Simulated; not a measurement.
Isolated molecules relaxed with PBE0-D4/def2-TZVP; ΔE leaves out vibrations. CCSD(T)/CBS adds triple-zeta CCSD(T) − MP2 to the extrapolated MP2 energy (def2 sets, frozen cores). This one scheme is used for every species. Elements past krypton have def2 core potentials. For Sn outer-core shells are correlated without core-valence functions, which leaves a few kJ/mol of doubt a bond. One conformer a species, not always the lowest.

Consider the cleavage of the B–Sn bond: `[BH2][SnH2][OH]` + `C[SiH2]N` → `BN[SiH2]C` + `[OH][SnH3]`.

```
          species  CCSD(T)/CBS(def2) energy (Eh)
`[BH2][SnH2][OH]`                     -316.96213
       `C[SiH2]N`                     -386.08232
      `BN[SiH2]C`                     -411.50828
     `[OH][SnH3]`                     -291.59405
```

Question: Work out ΔE.

Answer: ΔE = (-411.50828) + (-291.59405) − (-316.96213) − (-386.08232) = -0.05788 Eh = -152.0 kJ/mol.

Largest T1 diagnostic among the species: 0.014.

At CCSD(T), def2-SVP lies −27.3 kJ/mol from the extrapolated value and def2-TZVPP −4.7 kJ/mol. Leaving LDA and LC-ωPBE aside and taking each functional with its dispersion term where it has one, the values, not all of them listed here, spread over 9.6 kJ/mol, from B97M-V to revPBE-D4. LDA lies −13.8 kJ/mol from PBE without D4.

Wall-clock times of runs on species here (6 to 12 atoms): revPBE-D4/def2-TZVPP single point (4 runs), 0.65 to 4.3 s each; PBE0-D4/def2-TZVP vibrational analysis (4 runs), 21 s to 3.8 min each. They ran on 2 to 4 threads of Arm Neoverse V1 or Arm Neoverse V2 (where recorded). Some hosts were shared, and the program was a development build.
